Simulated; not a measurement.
All-electron atom: the arsenic ion As3+ in [Ar] 3d10 4s2.

Calculated with a radial shooting solver on a logarithmic mesh with Libxc functionals: Dirac Kohn-Sham, BLYP, spin-unpolarised, spherical densities, finite nucleus; Fermi nuclear charge, rms radius 4.0968 fm.

Energy parts (hartree):
total: -2259.31925
kinetic: 2310.45398
electron-nucleus: -5415.49484
Hartree: 928.94850
exchange-correlation: -83.22688

Orbitals (lengths in bohr, moments of r in powers of bohr; r(90%) holds 90 % of the orbital's charge):
orbital  occ.  eigenvalue (hartree)       <r^4>  r(90%)   <1/r>
1s1/2       2             -431.9423  0.00001998  0.0813   33.47
2s1/2       2             -55.89495    0.004068   0.314   7.416
2p1/2       2             -50.08689    0.002834   0.286   7.382
2p3/2       4             -48.74178    0.003039   0.291   7.167
3s1/2       2              -8.24358      0.2730   0.893   2.396
3p1/2       2              -6.29198      0.3283   0.935   2.273
3p3/2       4              -6.10676      0.3515   0.952   2.221
3d3/2       4              -2.76460      0.7232    1.12   1.925
3d5/2       6              -2.73757      0.7428    1.13   1.911
4s1/2       2              -1.63670       18.08    2.56  0.7582
4p1/2       0              -1.22443       32.50    2.97  0.6521
4p3/2       0              -1.20700       34.13    3.00  0.6424
4d3/2       0              -0.66823       143.5    4.31  0.4455
4d5/2       0              -0.66659       144.9    4.32  0.4444

The highest occupied level is 4s1/2 at -44.537 eV. Summed over all electrons, <r^2> = 16.42 bohr^2, which gives a Langevin (diamagnetic) susceptibility term of -13 x 10^-6 cm^3/mol. For comparison, the ionisation energy in NIST's Atomic Spectra Database is 50.2 eV (measured). In exact Kohn-Sham theory the highest level is minus the ionisation energy, but local and semilocal functionals leave it too shallow, through self-interaction and a potential that decays too fast; potentials with the right tail come closer. The density falls to 0.001 e/bohr^3 at r = 3.15 bohr.

The calculation behind this took 0.11 s of wall time on one thread (processor not recorded).
